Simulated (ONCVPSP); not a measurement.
Scattering properties, ONCV potential for Sr (Z = 38)

ONCVPSP 4.0.1 input, shortened (lines: element, Z, core and valence counts, functional; n l f; lmax; l rc ep ncon nbas qcut; lloc lpopt rc5 dvloc0; l nproj debl; icmod fcfact rcfact), PBE, scalar-relativistic:

```
  Sr 38.00    6    2        4      upf
    1    0    2.00
    2    0    2.00
    2    1    6.00
    3    0    2.00
    3    1    6.00
    3    2   10.00
    4    0    2.00
    4    1    6.00
    2
    0    2.30    0.00    5    9    5.70
    1    2.45    0.00    4    9    4.50
    2    2.40    0.15    3    7    4.50
    0    5    2.30    0.00
    0    0    4.00
    1    3    0.70
    2    2    3.00
    3    5.25    1.10
```

In the p channel the program set the typed energies aside and used -1.342, 0.250, 0.950 Ha. In the d channel the program set the typed energies aside and used 0.050, 3.050 Ha.

The phase is arctan(r·R′/R) of the radial function R(r), unwrapped; energies in Ha, scanned from -4 to 5 Ha. A pole is an energy at which the radial function vanishes at the test radius. The pseudo phase is shifted by a multiple of π to meet the all-electron one at the reference energy, and phase errors are pseudo minus all-electron; the curves can meet again beyond the range given. Levels narrower than the energy grid can be missing from the lists of poles.

| channel | radius (bohr) | reference energy (Ha) | poles, all-electron | poles, pseudo | unbroken range about the reference energy with phases within 0.05 rad | phase error 1 Ha above the reference energy (rad) |
| --- | --- | --- | --- | --- | --- | --- |
| s | 2.33 | -2.01 | -1.83, 2.58 | -1.84, 1.47 | below -1.1 | -0.059 |
| p | 2.49 | -1.34 | -1.13, 2.59 | -1.13, 2.58 | below 4.7 | +0.000 |
| d | 2.44 | 0.05 | 0.16, 3.93 | 0.17, 3.96 | -0.5 to 1.1 | +0.039 |

Phases in the d channel:

```tsv
E (Ha)	all-electron	pseudo
-3.98	1.383	1.394
-3.50	1.365	1.378
-3.02	1.341	1.356
-2.54	1.305	1.325
-2.06	1.248	1.276
-1.58	1.138	1.182
-1.10	0.810	0.919
-0.62	-0.670	-0.520
-0.14	-1.420	-1.418
0.34	-1.636	-1.633
0.82	-1.822	-1.803
1.30	-2.288	-2.192
1.78	-3.906	-3.798
2.26	-4.422	-4.412
2.74	-4.567	-4.567
3.22	-4.641	-4.641
3.70	-4.692	-4.690
4.18	-4.735	-4.730
4.66	-4.780	-4.768
```

Timing: the ONCVPSP run behind this took 2.8 s of wall time on one thread (processor not recorded).
